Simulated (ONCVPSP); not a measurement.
# Debugging a pseudopotential input (thulium (Tm), ONCVPSP 4.0.1)

Command:

```bash
oncvpsp.x < Tm.dat > Tm.out
```

Input:

```
# ATOM AND REFERENCE CONFIGURATION
# atsym  z   nc   nv     iexc    psfile
  Tm 69.00   10    4        4      upf
#
#   n    l    f
    1    0    2.00
    2    0    2.00
    2    1    6.00
    3    0    2.00
    3    1    6.00
    3    2   10.00
    4    0    2.00
    4    1    6.00
    4    2   10.00
    4    3   12.00
    5    0    2.00
    5    1    6.00
    5    2    1.00
    6    0    2.00
#
# PSEUDOPOTENTIAL AND OPTIMIZATION
# lmax
    2
#
#   l,   rc,      ep,       ncon, nbas, qcut
    0    2.00    0.00    4    3    7.70
    1    1.35    0.00    4    8    6.30
    2    2.50    0.00    4    9    5.30
#
# LOCAL POTENTIAL
# lloc, lpopt,  rc(5),   dvloc0
    4    4    1.05    0.00
#
# VANDERBILT-KLEINMAN-BYLANDER PROJECTORs
# l, nproj, debl
    0    2    0.80
    1    1    2.70
    2    2    2.00
#
# MODEL CORE CHARGE
# icmod, fcfact, rcfact
    3    5.75    1.05
#
# LOG DERIVATIVE ANALYSIS
# epsh1, epsh2, depsh
   -4.00    5.00    0.02
#
# OUTPUT GRID
# rlmax, drl
    6.00    0.01
#
# TEST CONFIGURATIONS
# ncnf
    4
# nvcnf
#   n    l    f
    4
    5    0    2.00
    5    1    6.00
    5    2    1.00
    6    0    1.00
#
    4
    5    0    2.00
    5    1    6.00
    5    2    1.00
    6    0    0.00
#
    4
    5    0    2.00
    5    1    6.00
    5    2    0.00
    6    0    0.00
#
    5
    5    0    2.00
    5    1    6.00
    5    2    0.00
    6    0    2.00
    6    1    1.00
#
```

This is an input that runs to its end, with one change: nbas of l = 0 set to 3. The unchanged file is no sound one. Note: no bound ghost flagged; GHOST(+) flagged for s at 101.6 eV.

Task: How does the run end?

Result: The program refuses the input: "test_data: must have ncon+3 <= nbas <= ncon+5, l= 0".

```
ONCVPSP  (Optimized Norm-Conservinng Vanderbilt PSeudopotential)
scalar-relativistic version 4.0.1

test_data: must have ncon+3 <= nbas <= ncon+5, l=   0
 for nproj=2
ERROR: test_data found   1 ERROR; stopping
```
